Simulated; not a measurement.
Nudged elastic band run: H$_{9}$NOSi$_{2}$

Input:

```yaml
crystal:
  periodic: [false, false, false]
  atoms:
    - { symbol: Si, position_ang: [0.195336, -1.634185, 0.202915] }
    - { symbol: O, position_ang: [-0.593472, -0.14529, 0.196225] }
    - { symbol: H, position_ang: [-0.244847, -2.213511, -1.104868] }
    - { symbol: H, position_ang: [1.692928, -1.513646, 0.275106] }
    - { symbol: "N", position_ang: [-0.197498, -2.589935, 1.594797] }
    - { symbol: H, position_ang: [-0.048124, 2.829761, 0.285866] }
    - { symbol: Si, position_ang: [0.032285, 2.755156, -1.211223] }
    - { symbol: H, position_ang: [-0.488859, 0.338514, 1.039301] }
    - { symbol: H, position_ang: [-1.088588, -3.073141, 1.700719] }
    - { symbol: H, position_ang: [0.542289, -3.025625, 2.142747] }
    - { symbol: H, position_ang: [1.156355, 1.855341, -1.619768] }
    - { symbol: H, position_ang: [-1.267635, 2.277355, -1.775771] }
    - { symbol: H, position_ang: [0.310028, 4.139209, -1.725947] }
magnetization:
  spin_polarized: true
basis:
  gaussian: { orbitals: "6-31G*" }
hamiltonian:
  xc: pbe
neb:
  order_check: false
  images: 7
  f_tol: 0.05
  max_iterations: 60
  final_atoms:
    - { symbol: Si, position_ang: [0.37585963, -1.27599837, -0.77071776] }
    - { symbol: O, position_ang: [-1.13610934, 0.99330291, 1.95554685] }
    - { symbol: H, position_ang: [-0.69968632, -1.86777227, -1.65976746] }
    - { symbol: H, position_ang: [1.66673141, -1.89028111, -1.23918444] }
    - { symbol: "N", position_ang: [0.21287477, -1.47107476, 0.95266713] }
    - { symbol: H, position_ang: [-1.52822807, 1.44604636, 1.18163094] }
    - { symbol: Si, position_ang: [0.42898812, 1.03088174, -1.23272261] }
    - { symbol: H, position_ang: [-0.30326377, 1.48477186, 2.10351452] }
    - { symbol: H, position_ang: [-0.3965238, -0.78846627, 1.42571464] }
    - { symbol: H, position_ang: [0.07852352, -2.41315736, 1.32391063] }
    - { symbol: H, position_ang: [1.36114713, 1.77688091, -0.31634473] }
    - { symbol: H, position_ang: [0.86782661, 1.30038002, -2.64479649] }
    - { symbol: H, position_ang: [-0.92794188, 1.67448934, -1.07935223] }
  initial_path:
    images:
      - { positions_ang: [[0.195336, -1.634185, 0.202915], [-0.593472, -0.14529, 0.196225], [-0.244847, -2.213511, -1.104868], [1.692928, -1.513646, 0.275106], [-0.197498, -2.589935, 1.594797], [-0.048124, 2.829761, 0.285866], [0.032285, 2.755156, -1.211223], [-0.488859, 0.338514, 1.039301], [-1.088588, -3.073141, 1.700719], [0.542289, -3.025625, 2.142747], [1.156355, 1.855341, -1.619768], [-1.267635, 2.277355, -1.775771], [0.310028, 4.139209, -1.725947]] }
      - { positions_ang: [[0.12150476, -1.45049162, 0.0759188], [-0.85423133, -0.08001463, 0.30597125], [-0.47494537, -2.0757069, -1.06736592], [1.53654129, -1.44445282, -0.08112792], [-0.01243771, -2.2788236, 1.50261528], [-0.24703632, 2.38619713, 0.28558166], [0.15544447, 2.45475613, -1.13091003], [-0.90281551, 0.23794953, 1.13812395], [-0.82885652, -2.65781691, 1.78429416], [0.72544825, -2.77740169, 1.92277132], [1.35462356, 1.78340709, -1.35149255], [-0.83663921, 2.05764389, -1.91844809], [0.26359765, 3.8447574, -1.46583289]] }
      - { positions_ang: [[0.04767352, -1.26679825, -0.05107741], [-1.11499066, -0.01473927, 0.41571749], [-0.70504374, -1.93790281, -1.02986384], [1.38015458, -1.37525963, -0.43736184], [0.17262259, -1.96771221, 1.41043357], [-0.44594865, 1.94263326, 0.28529731], [0.27860393, 2.15435626, -1.05059707], [-1.31677202, 0.13738507, 1.23694689], [-0.56912505, -2.24249282, 1.86786932], [0.9086075, -2.52917839, 1.70279564], [1.55289212, 1.71147318, -1.08321711], [-0.40564342, 1.83793279, -2.06112518], [0.21716731, 3.5503058, -1.20571879]] }
      - { positions_ang: [[-0.02615772, -1.08310487, -0.17807361], [-1.37574999, 0.0505361, 0.52546374], [-0.9351421, -1.80009871, -0.99236176], [1.22376786, -1.30606645, -0.79359576], [0.35768288, -1.65660081, 1.31825185], [-0.64486097, 1.49906939, 0.28501297], [0.4017634, 1.85395639, -0.9702841], [-1.73072853, 0.0368206, 1.33576984], [-0.30939357, -1.82716874, 1.95144449], [1.09176674, -2.28095508, 1.48281996], [1.75116068, 1.63953927, -0.81494166], [0.02535237, 1.61822168, -2.20380227], [0.17073696, 3.25585421, -0.94560468]] }
      - { positions_ang: [[-0.09998896, -0.89941149, -0.30506982], [-1.63650932, 0.11581147, 0.63520999], [-1.16524047, -1.66229461, -0.95485967], [1.06738115, -1.23687326, -1.14982967], [0.54274317, -1.34548941, 1.22607013], [-0.8437733, 1.05550552, 0.28472862], [0.52492286, 1.55355652, -0.88997113], [-2.14468504, -0.06374386, 1.43459279], [-0.0496621, -1.41184465, 2.03501965], [1.27492599, -2.03273177, 1.26284428], [1.94942924, 1.56760536, -0.54666621], [0.45634816, 1.39851057, -2.34647936], [0.12430662, 2.96140261, -0.68549058]] }
      - { positions_ang: [[0.01897318, -0.99355821, -0.4214818], [-1.51140933, 0.33518433, 0.9652942], [-1.04885193, -1.71366403, -1.13108662], [1.21721872, -1.40022522, -1.17216837], [0.46027607, -1.37688575, 1.15771938], [-1.01488699, 1.15314073, 0.5089542], [0.50093918, 1.42288783, -0.975659], [-1.68432972, 0.32338507, 1.60182322], [-0.13637752, -1.25600005, 1.8826934], [0.97582537, -2.12783817, 1.27811087], [1.80235871, 1.61992425, -0.48908584], [0.55921778, 1.37397793, -2.42105864], [-0.13875551, 2.63967429, -0.78395599]] }
      - { positions_ang: [[0.13793533, -1.08770493, -0.53789379], [-1.38630933, 0.55455719, 1.29537842], [-0.9324634, -1.76503344, -1.30731357], [1.36705628, -1.56357719, -1.19450706], [0.37780897, -1.40828208, 1.08936863], [-1.18600068, 1.25077594, 0.73317978], [0.47695549, 1.29221913, -1.06134687], [-1.22397441, 0.710514, 1.76905365], [-0.22309295, -1.10015546, 1.73036715], [0.67672475, -2.22294457, 1.29337746], [1.65528819, 1.67224314, -0.43150547], [0.66208739, 1.3494453, -2.49563792], [-0.40181763, 2.31794598, -0.88242141]] }
      - { positions_ang: [[0.25689748, -1.18185165, -0.65430577], [-1.26120934, 0.77393005, 1.62546263], [-0.81607486, -1.81640286, -1.48354051], [1.51689384, -1.72692915, -1.21684575], [0.29534187, -1.43967842, 1.02101788], [-1.35711438, 1.34841115, 0.95740536], [0.4529718, 1.16155043, -1.14703474], [-0.76361909, 1.09764293, 1.93628409], [-0.30980837, -0.94431086, 1.5780409], [0.37762414, -2.31805096, 1.30864404], [1.50821766, 1.72456202, -0.3739251], [0.764957, 1.32491266, -2.57021721], [-0.66487976, 1.99621766, -0.98088682]] }
      - { positions_ang: [[0.37585963, -1.27599837, -0.77071776], [-1.13610934, 0.99330291, 1.95554685], [-0.69968632, -1.86777227, -1.65976746], [1.66673141, -1.89028111, -1.23918444], [0.21287477, -1.47107476, 0.95266713], [-1.52822807, 1.44604636, 1.18163094], [0.42898812, 1.03088174, -1.23272261], [-0.30326377, 1.48477186, 2.10351452], [-0.3965238, -0.78846627, 1.42571464], [0.07852352, -2.41315736, 1.32391063], [1.36114713, 1.77688091, -0.31634473], [0.86782661, 1.30038002, -2.64479649], [-0.92794188, 1.67448934, -1.07935223]] }
```

Launched with:

```bash
$ dft run input.yaml --threads 2 --pin off --max-ram 3072MiB --backend cpu --events-out ev --progress --plain --runs-dir out
```

Output, in part (warnings, iteration lines, the closing report on the highest movable image, with atoms numbered from 0):

```
NEB end point (image 0): max|allowed force component| = 2.645e-2 eV/Å (the criterion of neb.relax_end_points is 1.000e-2)
NEB end point (image 8): max|allowed force component| = 1.249e-2 eV/Å (the criterion of neb.relax_end_points is 1.000e-2)
NEB iter   1: max|band force component| = 1.313e2 eV/Å  barrier→ = 20.7209 eV  barrier← = 19.8986 eV  Δτ_max = 0.2000 Å  (261 SCF iters)
NEB iter   2: max|band force component| = 3.754e1 eV/Å  barrier→ = 5.5955 eV  barrier← = 4.7732 eV  Δτ_max = 0.2000 Å  (228 SCF iters)
NEB iter   3: max|band force component| = 2.212e1 eV/Å  barrier→ = 3.1421 eV  barrier← = 2.3198 eV  Δτ_max = 0.2000 Å  (209 SCF iters)
NEB iter   4: max|band force component| = 7.610e0 eV/Å  barrier→ = 2.5019 eV  barrier← = 1.6796 eV  Δτ_max = 0.2000 Å  (210 SCF iters)
NEB iter   5: max|band force component| = 3.469e0 eV/Å  barrier→ = 2.4487 eV  barrier← = 1.6264 eV  Δτ_max = 0.2000 Å  (203 SCF iters)
NEB iter   6: max|band force component| = 1.439e0 eV/Å  barrier→ = 2.3271 eV  barrier← = 1.5048 eV  Δτ_max = 0.2000 Å  (209 SCF iters)
NEB iter   7: max|band force component| = 1.649e0 eV/Å  barrier→ = 2.1664 eV  barrier← = 1.3441 eV  Δτ_max = 0.1011 Å  (207 SCF iters)
NEB iter   8: max|band force component| = 1.814e0 eV/Å  barrier→ = 1.9262 eV  barrier← = 1.1040 eV  Δτ_max = 0.0503 Å  (202 SCF iters)
NEB iter   9: max|band force component| = 1.750e0 eV/Å  barrier→ = 1.7526 eV  barrier← = 0.9303 eV  Δτ_max = 0.0995 Å  (207 SCF iters)
NEB iter  10: max|band force component| = 1.592e0 eV/Å  barrier→ = 1.5966 eV  barrier← = 0.7743 eV  Δτ_max = 0.1975 Å  (202 SCF iters)
NEB iter  11: max|band force component| = 1.218e0 eV/Å  barrier→ = 1.4750 eV  barrier← = 0.6528 eV  Δτ_max = 0.2000 Å  (207 SCF iters)
NEB iter  12: max|band force component| = 4.822e-1 eV/Å  barrier→ = 1.3329 eV  barrier← = 0.5107 eV  CI = image 5  Δτ_max = 0.1995 Å  (206 SCF iters)
NEB iter  13: max|band force component| = 7.002e-1 eV/Å  barrier→ = 1.3360 eV  barrier← = 0.5137 eV  CI = image 5  Δτ_max = 0.1011 Å  (201 SCF iters)
NEB iter  14: max|band force component| = 1.190e0 eV/Å  barrier→ = 1.4446 eV  barrier← = 0.6223 eV  CI = image 5  Δτ_max = 0.2000 Å  (195 SCF iters)
NEB iter  15: max|band force component| = 2.068e0 eV/Å  barrier→ = 1.7717 eV  barrier← = 0.9494 eV  CI = image 5  Δτ_max = 0.1016 Å  (202 SCF iters)
NEB iter  16: max|band force component| = 1.906e0 eV/Å  barrier→ = 2.0175 eV  barrier← = 1.1952 eV  CI = image 5  Δτ_max = 0.1990 Å  (196 SCF iters)
NEB iter  17: max|band force component| = 1.589e0 eV/Å  barrier→ = 2.2598 eV  barrier← = 1.4375 eV  CI = image 5  Δτ_max = 0.2000 Å  (196 SCF iters)
NEB iter  18: max|band force component| = 8.391e-1 eV/Å  barrier→ = 2.3922 eV  barrier← = 1.5699 eV  CI = image 5  Δτ_max = 0.2000 Å  (196 SCF iters)
NEB iter  19: max|band force component| = 7.470e-1 eV/Å  barrier→ = 2.3912 eV  barrier← = 1.5689 eV  CI = image 5  Δτ_max = 0.1643 Å  (199 SCF iters)
NEB iter  20: max|band force component| = 7.224e-1 eV/Å  barrier→ = 2.3610 eV  barrier← = 1.5387 eV  CI = image 5  Δτ_max = 0.2000 Å  (198 SCF iters)
NEB iter  21: max|band force component| = 4.599e-1 eV/Å  barrier→ = 2.3194 eV  barrier← = 1.4971 eV  CI = image 5  Δτ_max = 0.1436 Å  (194 SCF iters)
NEB iter  22: max|band force component| = 2.208e-1 eV/Å  barrier→ = 2.2912 eV  barrier← = 1.4689 eV  CI = image 5  Δτ_max = 0.1962 Å  (202 SCF iters)
NEB iter  23: max|band force component| = 2.989e-1 eV/Å  barrier→ = 2.2680 eV  barrier← = 1.4457 eV  CI = image 5  Δτ_max = 0.0995 Å  (199 SCF iters)
NEB iter  24: max|band force component| = 1.975e-1 eV/Å  barrier→ = 2.2609 eV  barrier← = 1.4386 eV  CI = image 5  Δτ_max = 0.0873 Å  (192 SCF iters)
NEB iter  25: max|band force component| = 1.297e-1 eV/Å  barrier→ = 2.2547 eV  barrier← = 1.4324 eV  CI = image 5  Δτ_max = 0.0694 Å  (199 SCF iters)
NEB iter  26: max|band force component| = 1.519e-1 eV/Å  barrier→ = 2.2521 eV  barrier← = 1.4298 eV  CI = image 5  Δτ_max = 0.0349 Å  (203 SCF iters)
NEB iter  27: max|band force component| = 1.238e-1 eV/Å  barrier→ = 2.2500 eV  barrier← = 1.4277 eV  CI = image 5  Δτ_max = 0.0695 Å  (203 SCF iters)
NEB iter  28: max|band force component| = 1.001e-1 eV/Å  barrier→ = 2.2472 eV  barrier← = 1.4249 eV  CI = image 5  Δτ_max = 0.0527 Å  (204 SCF iters)
NEB iter  29: max|band force component| = 6.072e-2 eV/Å  barrier→ = 2.2457 eV  barrier← = 1.4234 eV  CI = image 5  Δτ_max = 0.0338 Å  (203 SCF iters)
NEB iter  30: max|band force component| = 4.239e-2 eV/Å  barrier→ = 2.2451 eV  barrier← = 1.4228 eV  CI = image 5  Δτ_max = 0.0000 Å  (414 SCF iters)
Total energy: -19423.83346825 eV, -713.8127140109 hartree
Atom 0 at    -0.097832    -0.834120    -0.062761 Å, force    -0.002509    -0.001193    -0.004106 eV/Å
Atom 1 at    -1.347180     0.249566     0.921549 Å, force     0.035107     0.016512     0.000786 eV/Å
Atom 2 at    -1.064744    -1.286232    -1.107967 Å, force     0.000172    -0.007050     0.000797 eV/Å
Atom 3 at     1.308307    -0.838763    -0.604876 Å, force    -0.000125    -0.002794     0.004120 eV/Å
Atom 4 at     0.186649    -1.834918     1.343747 Å, force    -0.016547     0.013652     0.001691 eV/Å
Atom 5 at    -0.856273     1.034771     0.231843 Å, force    -0.018307    -0.010591    -0.002250 eV/Å
Atom 6 at     0.383333     1.692864    -1.153479 Å, force    -0.004884    -0.006875     0.013251 eV/Å
Atom 7 at    -0.958600     0.403166     1.817147 Å, force    -0.011519    -0.008341     0.005516 eV/Å
Atom 8 at    -0.579575    -2.212876     1.902395 Å, force     0.008898    -0.005545    -0.000542 eV/Å
Atom 9 at     0.982598    -2.471784     1.324895 Å, force    -0.001033     0.001995    -0.007983 eV/Å
Atom 10 at     1.781315     2.016334    -0.685470 Å, force    -0.001267     0.007556    -0.007269 eV/Å
Atom 11 at     0.543313     1.053714    -2.511903 Å, force     0.002507     0.005332     0.000886 eV/Å
Atom 12 at    -0.281113     3.028282    -1.415020 Å, force     0.009505    -0.002659    -0.004897 eV/Å
Dipole moment:    -0.086027    -0.526731     0.689678 e Å
```

The forces met the threshold. Neighbouring images differ by up to 2.1 eV, so the band resolves the path poorly. A vibrational analysis at the climbing image gives one clearly imaginary mode, 911i cm⁻¹: a first-order saddle point. The orbitals stay closed-shell, which can raise the energy where a bond breaks towards radicals; this wasn't checked here.

Final band (atoms are numbered from 1 in the order of the input):

```tsv
image	path coordinate (Å)	energy (eV)	Si1–O2 (Å)	H6–Si7 (Å)	Si1–Si7 (Å)
0	0.00	0.00	1.68	1.50	4.61
1	1.73	0.01	1.68	1.50	4.46
2	3.45	0.01	1.68	1.50	4.36
3	5.18	0.05	1.68	1.50	4.34
4	6.90	0.17	1.68	1.50	3.72
5	8.63	2.25	1.92	1.97	2.79
6	10.20	1.11	2.62	2.68	2.38
7	11.77	0.89	3.52	3.13	2.36
8	13.34	0.82	3.86	3.14	2.35
```

Run time: 6.5 min on 2 threads of AMD EPYC 9R14 (Zen 4) (shared host), peak memory 0.19 GiB.
